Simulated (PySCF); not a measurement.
Species: DCNQI `N#CN=C1C=CC(=NC#N)C=C1`, charge 0, multiplicity 1, gas phase. Level: B3LYP-D3(BJ)/def2-SVP (PySCF). B3LYP has the VWN-RPA correlation part, as in Gaussian.  1 Ha = 27.2114 eV.

| charge state | geometry | total energy (Ha) |
|---|---|---|
| parent | parent | -525.81917 |
| ion | parent | -525.92788 |
| ion | ion | -525.93464 |
| parent | ion | -525.81285 |

The ion has one electron more. Take an electronic coupling of 5 meV between two like neighbours (an assumed value) and 400 K.

**Question.** Work out the inner reorganisation energy for electron transfer by the four-point rule, the barrier, and the Marcus rate of self-exchange.

**Answer.** Relaxation of the ion: E(ion at parent) − E(ion at ion) = 184 meV. Relaxation of the parent: E(parent at ion) − E(parent at parent) = 172 meV. λ = 356 meV, barrier λ/4 = 89 meV. With kT = 34.5 meV and ħ = 6.582 × 10⁻¹⁶ eV·s, k = (2π/ħ) t² (4πλkT)^(−1/2) exp(−λ/4kT) = 4.6 × 10^10 s⁻¹. The outer (medium) part of λ and nuclear tunnelling are left out.
